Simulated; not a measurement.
Species: Mo V. Configuration: [Ar] 3d10 4s1 4p6 4d2 5d1 (not the ground configuration).

Calculated with a radial shooting solver on a logarithmic mesh with Libxc functionals: Dirac Kohn-Sham, PBEsol, spin-unpolarised, spherical densities, point nucleus; open shells fill j = l - 1/2 first.

Energy parts (eV):
| part | energy |
|---|---|
| total | -109942.179 |
| kinetic | 113998.252 |
| electron-nucleus | -263466.812 |
| Hartree | 42775.971 |
| exchange-correlation | -3249.589 |

Orbitals (lengths in bohr, moments of r in powers of bohr; <r^-3> diverges for s and p1/2; r(max) is where P^2 peaks; r(90%) holds 90 % of the orbital's charge):
1s1/2: occ. 2; eigenvalue (eV) -19863.37; r(90%) 0.0630; r(max) 0.02288; <1/r> 43.53; small-component weight 2.34e-02
2s1/2: occ. 2; eigenvalue (eV) -2858.488; r(90%) 0.238; r(max) 0.1298; <1/r> 9.908; small-component weight 4.81e-03
2p1/2: occ. 2; eigenvalue (eV) -2635.125; r(90%) 0.214; r(max) 0.1009; <1/r> 9.886; small-component weight 4.81e-03
2p3/2: occ. 4; eigenvalue (eV) -2528.658; r(90%) 0.220; <r^-3> 2395; r(max) 0.1048; <1/r> 9.413; small-component weight 4.66e-03
3s1/2: occ. 2; eigenvalue (eV) -537.1736; r(90%) 0.634; r(max) 0.3839; <1/r> 3.391; small-component weight 1.28e-03
3p1/2: occ. 2; eigenvalue (eV) -452.1969; r(90%) 0.640; r(max) 0.3710; <1/r> 3.292; small-component weight 1.23e-03
3p3/2: occ. 4; eigenvalue (eV) -434.6236; r(90%) 0.655; <r^-3> 400.6; r(max) 0.3803; <1/r> 3.178; small-component weight 1.19e-03
3d3/2: occ. 4; eigenvalue (eV) -284.3225; r(90%) 0.659; <r^-3> 58.53; r(max) 0.3205; <1/r> 2.991; small-component weight 1.07e-03
3d5/2: occ. 6; eigenvalue (eV) -280.9883; r(90%) 0.664; <r^-3> 55.81; r(max) 0.3232; <1/r> 2.962; small-component weight 1.06e-03
4s1/2: occ. 1; eigenvalue (eV) -121.0343; r(90%) 1.55; r(max) 0.9761; <1/r> 1.278; small-component weight 3.11e-04
4p1/2: occ. 2; eigenvalue (eV) -95.7981; r(90%) 1.68; r(max) 1.032; <1/r> 1.174; small-component weight 2.71e-04
4p3/2: occ. 4; eigenvalue (eV) -92.9733; r(90%) 1.72; <r^-3> 64.74; r(max) 1.054; <1/r> 1.143; small-component weight 2.62e-04
4d3/2: occ. 2; eigenvalue (eV) -54.2268; r(90%) 2.16; <r^-3> 6.660; r(max) 1.228; <1/r> 0.9163; small-component weight 1.79e-04
4d5/2: occ. 0; eigenvalue (eV) -53.8538; r(90%) 2.17; <r^-3> 6.353; r(max) 1.236; <1/r> 0.9099; small-component weight 1.78e-04
4f5/2: occ. 0; eigenvalue (eV) -22.1804; r(90%) 4.06; <r^-3> 0.2355; r(max) 2.112; <1/r> 0.4714; small-component weight 4.98e-05
4f7/2: occ. 0; eigenvalue (eV) -22.1727; r(90%) 4.06; <r^-3> 0.2344; r(max) 2.114; <1/r> 0.4709; small-component weight 4.97e-05
5s1/2: occ. 0; eigenvalue (eV) -40.5768; r(90%) 3.47; r(max) 2.267; <1/r> 0.5450; small-component weight 8.34e-05
5p1/2: occ. 0; eigenvalue (eV) -33.5594; r(90%) 3.88; r(max) 2.539; <1/r> 0.4837; small-component weight 6.85e-05
5p3/2: occ. 0; eigenvalue (eV) -32.9932; r(90%) 3.94; <r^-3> 13.02; r(max) 2.590; <1/r> 0.4742; small-component weight 6.66e-05
5d3/2: occ. 1; eigenvalue (eV) -22.9271; r(90%) 4.97; <r^-3> 1.369; r(max) 3.346; <1/r> 0.3761; small-component weight 4.67e-05
5d5/2: occ. 0; eigenvalue (eV) -22.8500; r(90%) 4.99; <r^-3> 1.313; r(max) 3.359; <1/r> 0.3748; small-component weight 4.65e-05
6d3/2: occ. 0; eigenvalue (eV) -12.6838; r(90%) 8.56; <r^-3> 0.6192; r(max) 6.288; <1/r> 0.2244; small-component weight 2.43e-05
6d5/2: occ. 0; eigenvalue (eV) -12.6488; r(90%) 8.58; <r^-3> 0.5931; r(max) 6.306; <1/r> 0.2236; small-component weight 2.42e-05

The highest occupied level is 5d3/2 at -22.927 eV. The configuration is held as typed, so some empty levels lie below it. The density falls to 0.001 e/bohr^3 at r = 4.39 bohr.

Run time: the run behind this took 0.21 s of wall time on one thread (processor not recorded).
